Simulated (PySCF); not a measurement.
O$_{2}$, charge +1, doublet, geometry from GFN2-xTB (a state made from the parent by changing its charge; the spin is typed, not shown lowest).

PySCF was given this input:
```python
from pyscf import gto, scf, dft
from pyscf.geomopt import geometric_solver
from pyscf.hessian import thermo

mol = gto.M(
    atom='''
O    -0.00000000   -0.00000000   -0.54957279
O     0.00000000    0.00000000    0.54957279
''',
    basis='6-31g*',
    charge=1,
    spin=1,
    verbose=3,
)

def method(m):
    mf = dft.UKS(m)
    mf.xc = 'pbe0'
    return mf

conv, mol_eq = geometric_solver.kernel(method(mol), maxsteps=100, convergence_set='GAU_TIGHT')
print('optimisation converged:', conv)
print(mol_eq.tostring(format='xyz'))
mf = method(mol_eq)
mf.kernel()
hess = mf.Hessian().kernel()
freq = thermo.harmonic_analysis(mf.mol, hess)
print('frequencies / cm-1', freq['freq_wavenumber'].round(1))
th = thermo.thermo(mf, freq['freq_au'], 298.15, 101325)
thermo.dump_thermo(mf.mol, th)
```

### Question
Predict the harmonic frequencies (imaginary ones negative) from PBE0/6-31G*, optimisation and frequencies run with PySCF.

### Answer
2141 cm⁻¹

This value belongs to the state on which the SCF converged, which isn't shown to be the lowest.
